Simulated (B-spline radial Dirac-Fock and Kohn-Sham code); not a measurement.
**Binding energies of Ds³⁷⁺**

System: darmstadtium as Ds³⁷⁺, [Xe] 4f14 5d5 (predicted ground configuration); nuclear rms radius 6.0522 fm (A = 282).

Calculated with a radial atomic solver, using Dirac-Fock energy differences between relaxed states, corrected for Breit and QED terms. No correlation. Energies are counted from the vacuum level.

All terms are in eV, carry their sign (relaxation lowers the binding energy) and add up to the binding energy; ⟨r⟩ is the mean radius of the orbital in the initial state.

| subshell | −ε (Koopmans) | relaxation | Gaunt | retardation | QED | binding energy | ⟨r⟩ (bohr) |
| --- | --- | --- | --- | --- | --- | --- | --- |
| K (1s) | 184457.0 | -108.56 | -1019.48 | 98.65 | -494.46 | 182933.2 | 0.010 |
| L1 (2s) | 38345.2 | -56.85 | -140.16 | 12.01 | -93.16 | 38067.1 | 0.042 |
| L2 (2p1/2) | 37288.9 | -64.66 | -230.55 | 17.06 | -18.04 | 36992.7 | 0.033 |
| L3 (2p3/2) | 27497.7 | -53.22 | -127.67 | 33.89 | -13.86 | 27336.8 | 0.046 |
| M1 (3s) | 11206.7 | -26.68 | -31.02 | 2.98 | -21.12 | 11130.9 | 0.110 |
| M2 (3p1/2) | 10707.4 | -28.84 | -49.09 | 2.83 | -4.65 | 10627.6 | 0.102 |
| M3 (3p3/2) | 8327.6 | -23.10 | -26.75 | 7.43 | -4.13 | 8281.0 | 0.125 |
| M4 (3d3/2) | 7562.3 | -27.30 | -21.10 | 2.26 | 1.19 | 7517.3 | 0.107 |
| M5 (3d5/2) | 7148.2 | -25.62 | -15.18 | 2.45 | 0.28 | 7110.1 | 0.113 |
| N1 (4s) | 4047.0 | -8.05 | -8.63 | 0.88 | -6.03 | 4025.2 | 0.235 |
| N2 (4p1/2) | 3805.4 | -8.45 | -13.38 | 0.77 | -1.18 | 3783.1 | 0.231 |
| N3 (4p3/2) | 3116.1 | -6.08 | -6.79 | 2.07 | -1.12 | 3104.2 | 0.271 |
| N4 (4d3/2) | 2741.6 | -6.74 | -4.68 | 0.47 | 0.37 | 2731.0 | 0.263 |
| N5 (4d5/2) | 2626.3 | -6.13 | -3.13 | 0.54 | 0.13 | 2617.7 | 0.274 |
| N6 (4f5/2) | 2139.4 | -7.42 | -1.24 | 0.00 | 0.43 | 2131.1 | 0.252 |
| N7 (4f7/2) | 2105.7 | -7.07 | -0.50 | 0.02 | 0.31 | 2098.5 | 0.257 |
| O1 (5s) | 1835.4 | -1.29 | -2.86 | 0.29 | -1.94 | 1829.6 | 0.452 |
| O2 (5p1/2) | 1719.8 | -1.34 | -4.20 | 0.24 | -0.36 | 1714.2 | 0.457 |
| O3 (5p3/2) | 1497.4 | -0.90 | -2.18 | 0.70 | -0.36 | 1494.6 | 0.519 |
| O4,5 (5d) | 1307.5 | -0.81 | -1.13 | 0.19 | 0.08 | 1305.8 | 0.548 |

For the deepest level, K (1s), the Breit terms make up -0.503 % of the binding energy, QED -0.270 % and orbital relaxation -0.059 %.

Spin-orbit splittings: 2p 9655.9 eV, 3p 2346.6 eV, 3d 407.2 eV, 4p 678.9 eV, 4d 113.2 eV, 4f 32.69 eV, 5p 219.6 eV.

Going to the tabulated ground configuration of the next ion removes an electron from O4,5 (5d), computed at 1305.8 eV. NIST lists 1290 ± 4 eV as the ionisation energy of this species (theoretical), -15.82 eV from the computed value. Where a p, d or f shell is open in either ion the computed value averages over both j values and all terms, while the table refers to the lowest levels; that difference holds spin-orbit splitting (largest in heavy or highly charged ions), term energies where several electrons share open shells, and correlation, and it can reach 10 % or more.
